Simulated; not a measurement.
Input and output for C2H8SSi, SMILES `CSC[SiH3]`.

```yaml
crystal:
  periodic: [false, false, false]
  atoms:
    - {symbol: C, position_ang: [-0.347235, 2.248573, 0.434875]}
    - {symbol: S, position_ang: [0.546135, 0.744947, 0.846363]}
    - {symbol: C, position_ang: [-0.183032, -0.399011, -0.329405]}
    - {symbol: Si, position_ang: [0.578713, -2.111205, -0.152230]}
    - {symbol: H, position_ang: [0.018666, 3.031260, 1.100856]}
    - {symbol: H, position_ang: [-1.420084, 2.123773, 0.593217]}
    - {symbol: H, position_ang: [-0.158293, 2.547351, -0.597935]}
    - {symbol: H, position_ang: [-0.018847, -0.047775, -1.353683]}
    - {symbol: H, position_ang: [-1.263166, -0.476535, -0.165950]}
    - {symbol: H, position_ang: [-0.064062, -3.019678, -1.139044]}
    - {symbol: H, position_ang: [0.349785, -2.639809, 1.216488]}
    - {symbol: H, position_ang: [2.038419, -2.056991, -0.419654]}
basis:
  gaussian: {orbitals: aug-cc-pVTZ}
magnetization: {spin_polarized: true, initial_magnetization: 2}
hamiltonian: {xc: {name: wPBEh}}
```

```sh
$ dft run in.yaml --threads 4 --pin off --events-out ev --progress --plain --max-ram 10444MiB
```

Shortened log:

```
Functional definition: wPBEh
1620 factors; their error is unknown
168 factors; integrals over basis functions are off by at most 1.8e-6 eV
mean field evaluation 1: about -20893.4169 eV, gradient 5.0e1 eV
mean field evaluation 2: about -20870.8586 eV, gradient 7.3e1 eV
mean field evaluation 4: about -20904.3251 eV, gradient 1.2e1 eV
mean field evaluation 8: about -20905.2678 eV, gradient 2.7e-1 eV
mean field evaluation 16: about -20905.3426 eV, gradient 3.0e-3 eV
mean field -20905.34259417 eV, -768.2571701857 hartree, gradient 2.3e-5 eV, S^2 2.006040; 8 other end points of the search recorded, 0 dependent functions left out
reference -20905.34268151 eV, -768.2571733954 hartree; 26, 24 occupied and 350, 352 virtual orbitals, 1620 factors
Total energy: -20905.34268151 eV, -768.2571733954 hartree
```

It took 47 s on 4 threads of an Arm Neoverse V2 on a shared host, with 2.3 GiB of host memory at the peak.
